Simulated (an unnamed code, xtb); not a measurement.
# Ligand exchange: SnH2F2 + C3H5F → SnH3F + C3H4F2

Species: SnH2F2 `[F][SnH2][F]`, singlet; C3H5F `FC1CC1`, singlet; SnH3F `[F][SnH3]`, singlet; C3H4F2 (cis-1,2-difluorocyclopropane) `FC1CC1F`, singlet. The partners trade F for H: Sn–F and C–H bonds give way to Sn–H and C–F.

Shapes, held fixed at every level: PBE0-D4/def2-TZVP. Programs: unnamed code, xtb 6.7.1. Electronic energies: no zero-point or thermal term.

Estimate ΔE of this reaction.

The highest level, CCSD(T)/def2-TZVPP, gives ΔE = +156.5 kJ/mol; the levels span -33.9 to +158.6. They disagree on the sign: 7 of 8 are positive. GFN0-xTB strays far from the other rows. The column of differences is taken from that level and isn't an error. No measured value is set beside it here. For atoms past krypton def2 sets carry core potentials with scalar relativity. Correlated rows may include outer-core shells of Sn, which these sets cover unevenly.

```
               level                    kind  ΔE (kJ/mol)  less CCSD(T)/def2-TZVPP
            GFN0-xTB          semi-empirical        -33.9                   -190.4
       HF/def2-TZVPP            Hartree–Fock       +154.5                     -2.0
   PBE-D4/def2-TZVPP                     GGA       +152.9                     -3.6
r2SCAN-D4/def2-TZVPP                meta-GGA       +158.6                     +2.1
  PBE0-D4/def2-TZVPP           global hybrid       +151.5                     -5.0
  wB97X-V/def2-TZVPP  range-separated hybrid       +154.8                     -1.7
     CCSD/def2-TZVPP   coupled cluster or CI       +155.7                     -0.8
  CCSD(T)/def2-TZVPP   coupled cluster or CI       +156.5                      0.0
```

Run times: PBE0-D4/def2-TZVP vibrational analysis in the unnamed code (3 runs, 5 to 9 atoms), 9.5 to 61 s each on 2 threads. The times give a sense of scale. Some hosts were shared, so the times are rough. The unnamed code was a development build.
